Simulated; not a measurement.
The mendelevium ion Md3+, 98 electrons, occupied as [Rn] 5f11 7f1 (not the ground configuration).

All-electron calculation, scalar-relativistic Kohn-Sham, r2SCAN, spin-unpolarised, spherical densities, finite nucleus; meta-GGA in the generalised Kohn-Sham scheme; Fermi nuclear charge, rms radius 5.89 fm (estimated from 0.836 A^(1/3) + 0.57 fm). Program: a radial shooting solver on a logarithmic mesh with Libxc functionals.

Energy parts (hartree):
total: -35609.6668
kinetic: 43757.4068
electron-nucleus: -91729.4267
Hartree: 12921.6447
exchange-correlation: -559.2916

Orbitals (lengths in bohr, moments of r in powers of bohr; r(max) is where P^2 peaks):
orbital  occ.  eigenvalue (hartree)    r(max)   <1/r>      <r^2>       <r^4>
1s          2             -5380.451  0.006774   146.7  0.0001988   1.171e-07
2s          2             -1046.788   0.04153   34.68   0.002930  0.00001525
2p          6             -837.6270   0.03659   27.27   0.002775  0.00001548
3s          2             -273.7584    0.1184   12.66    0.01881   0.0005355
3p          6             -216.7520    0.1236   10.61    0.02104   0.0006938
3d         10             -174.1638    0.1017   9.710    0.01771   0.0005453
4s          2             -74.88865    0.2626   5.542    0.08509     0.01032
4p          6             -56.29523    0.2852   4.747     0.1021     0.01510
4d         10             -39.98164    0.2877   4.276     0.1104     0.01857
4f         14             -23.61764    0.2462   3.932     0.1041     0.01869
5s          2             -18.56303    0.5344   2.558     0.3474      0.1681
5p          6             -12.61163    0.5984   2.172     0.4481      0.2848
5d         10              -6.97140    0.6648   1.834     0.5990      0.5368
5f         11              -1.78765    0.7920   1.320      1.184       2.645
6s          2              -3.85617     1.110   1.107      1.619       3.721
6p          6              -2.39557     1.335  0.8729      2.452       8.720
7f          1              -0.27793     8.288  0.1702      70.36        6820

The highest occupied level is 7f at -7.563 eV. The electron density at the nucleus is 1.495e+07 e/bohr^3 (large components only). The density falls to 0.001 e/bohr^3 at r = 3.35 bohr.

Timing: the calculation behind this took 0.19 s of wall time on one thread (processor not recorded).
